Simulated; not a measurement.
The mean radii <r> (bohr) of the occupied orbitals of an atom or ion are listed with their occupations. Method: Dirac Kohn-Sham, PBEsol, spin-unpolarised, spherical densities, point nucleus; computed with a radial shooting solver on a logarithmic mesh with Libxc functionals.

orbital  occ.       <r>
1s1/2       2  0.009720
2s1/2       2   0.03996
2p1/2       2   0.03115
2p3/2       4   0.04462
3s1/2       2    0.1062
3p1/2       2   0.09850
3p3/2       4    0.1225
3d3/2       4    0.1044
3d5/2       6    0.1109
4s1/2       2    0.2282
4p1/2       2    0.2243
4p3/2       4    0.2683
4d3/2       4    0.2596
4d5/2       6    0.2712
4f5/2       6    0.2504
4f7/2       8    0.2558
5s1/2       2    0.4518
5p1/2       2    0.4604
5p3/2       4    0.5468
5d3/2       4    0.5785
5d5/2       6    0.6043
6s1/2       2    0.9259
6p1/2       2    0.9926
5f5/2       6    0.7035
5f7/2       8    0.7206
6p3/2       4     1.233
6d3/2       4     1.667
7s1/2       2     2.437
6d5/2       6     1.827

Name the element and its charge. Open shells, if any, are shared by 2j + 1.

Answer. Z = 112, copernicium, charge 0: Cn in [Rn] 5f14 6d10 7s2. The 1s radius gives Z: for a bare nucleus <r> = (2 gamma + 1)/(2Z) with gamma = sqrt(1 - (Z/c)^2), 0.009609 bohr for Z = 112, and screening makes it slightly larger (0.009720 here). The occupations add up to 112, and the charge is Z minus that.

The calculation behind this took 0.29 s (wall time) on one thread (processor not recorded).
